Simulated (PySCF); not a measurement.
A species of formula C3H10SSi2 has this rotational fingerprint, computed with PBE0-D3(BJ)/def2-SVP geometry optimisation, gas phase (PySCF 2.14.0):

- Rotational constants: A = 6269, B = 732.0, C = 702.4 MHz
- Dipole components: |μa| = 1.08 D, |μb| = 0.68 D, |μc| = 0.03 D
- Inertial defect: -51.55 u·Å²
- κ: -0.99

Question: Which candidate fits, each taken in the one conformer that was computed?
A. `[CH2:1]=[CH:2][SiH2:3][S:4][SiH2:5][CH3:6]` with C1–C2–Si3–S4 -117°, C2–Si3–S4–Si5 -170°, Si3–S4–Si5–C6 -174°
B. `[CH2:1]=[C:2]([CH3:3])[SiH2:4][S:5][SiH3:6]` with C1–C2–Si4–S5 122°, C2–Si4–S5–Si6 158°
C. `[SiH3:1][S:2][SiH2:3][CH:4]1[CH2:5][CH2:6]1` with Si1–S2–Si3–C4 -176°, S2–Si3–C4–C5 145°
D. `[CH3:1][S:2][SiH2:3]/[CH:4]=[CH:5]\[SiH3:6]` with C1–S2–Si3–C4 -61°, S2–Si3–C4–C5 107°
E. `[SiH3:1][S:2][C@H:3]1[CH2:4][CH2:5][SiH2:6]1` with Si1–S2–C3–C4 -79°, S2–C3–C4–C5 159°, C3–C4–C5–Si6 -25°, C4–C5–Si6–C3 20°, S2–C3–Si6–C5 -146°

Answer: C. It is [SiH3]S[SiH2]C1CC1, a near-prolate asymmetric top. The candidates at the same level (rigid rotor, commonest isotopes):

| SMILES | A (MHz) | B (MHz) | C (MHz) | μa (D) | μb (D) | μc (D) | Δ (u·Å²) | point group | rotor |
| --- | --- | --- | --- | --- | --- | --- | --- | --- | --- |
| C=C[SiH2]S[SiH2]C | 6719 | 711.4 | 671.9 | 0.00 | 0.32 | 0.11 | -33.52 | C1 | near-prolate asymmetric top |
| C=C(C)[SiH2]S[SiH3] | 4385 | 840.7 | 791.8 | 0.77 | 0.32 | 0.80 | -78.09 | C1 | near-prolate asymmetric top |
| [SiH3]S[C@H]1CC[SiH2]1 | 3136 | 1158 | 1032 | 1.68 | 0.51 | 0.40 | -107.69 | C1 | asymmetric top |
| CS[SiH2]/C=C\[SiH3] | 2965 | 955.5 | 841.9 | 1.13 | 0.50 | 0.79 | -99.05 | C1 | asymmetric top |
| [SiH3]S[SiH2]C1CC1 | 6269 | 732.0 | 702.4 | 1.08 | 0.68 | 0.03 | -51.55 | near Cs | near-prolate asymmetric top |

`C=C(C)[SiH2]S[SiH3]` has A 30 % too low; `CS[SiH2]/C=C\[SiH3]` has A 53 % too low; `[SiH3]S[C@H]1CC[SiH2]1` has B 58 % too high; `C=C[SiH2]S[SiH2]C` has A 7 % too high. No structure here is proved a minimum.

Timing: 5 timed runs behind this (PBE0-D3(BJ)/def2-SVP geometry optimisation; inputs of 16 atoms) took 33 s to 2.5 min of wall time each (median 99 s), on one thread of Arm Neoverse V1 (where recorded). Some hosts were shared, so the times are rough.
